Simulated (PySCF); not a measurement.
In(Cl)2(Me)(NH3) (CH₆Cl₂InN), SMILES N.[CH3][In]([Cl])[Cl] (of its parts, which are bonded in the computed structure), neutral, multiplicity 1.

Geometry optimised at B3LYP-D3(BJ)/def2-SVP. The structure was generated by enumeration; whether it is a known compound was not checked. The def2 effective core potentials stand for the cores of In; spin–orbit coupling is left out.

The numbers are results of TDDFT-PBE/def2-SVPD run with PySCF 2.14.0, not measurements.

Vertical excitations.  State labels are in the subgroup Cs.

Computed UV-visible absorptions:
```
state  symmetry  energy (eV)  λ (nm)      f                                                main pairs
-----  --------  -----------  ------  -----  --------------------------------------------------------
S1           A"         4.99     249  0.028                                          HOMO−1→LUMO 98 %
S2           A'         5.06     245  0.080                                            HOMO→LUMO 90 %
S3           A"         5.10     243  0.000                                         HOMO−2→LUMO 100 %
S4           A'         5.24     237  0.050                                          HOMO−3→LUMO 99 %
S5           A'         5.67     219  0.005                                          HOMO→LUMO+1 90 %
S6           A"         5.72     217  0.001                                        HOMO−1→LUMO+1 95 %
S7           A"         5.93     209  0.000                                        HOMO−2→LUMO+1 88 %
S8           A'         6.00     207  0.029                      HOMO−3→LUMO+1 83 %, HOMO−4→LUMO 14 %
S9           A'         6.19     200  0.116  HOMO−4→LUMO 55 %, HOMO−4→LUMO+1 15 %, HOMO−3→LUMO+1 14 %
S10          A"         6.39     194  0.098                                          HOMO−5→LUMO 72 %
T1           A'         4.59     270      0                                            HOMO→LUMO 97 %
T2           A"         4.75     261      0                                          HOMO−1→LUMO 99 %
T3           A"         4.92     252      0                                          HOMO−2→LUMO 99 %
T4           A'         5.01     248      0                                         HOMO−3→LUMO 100 %
```
Triplets are in the Tamm–Dancoff approximation, which puts them higher than full response would, so one can lie above its singlet here.
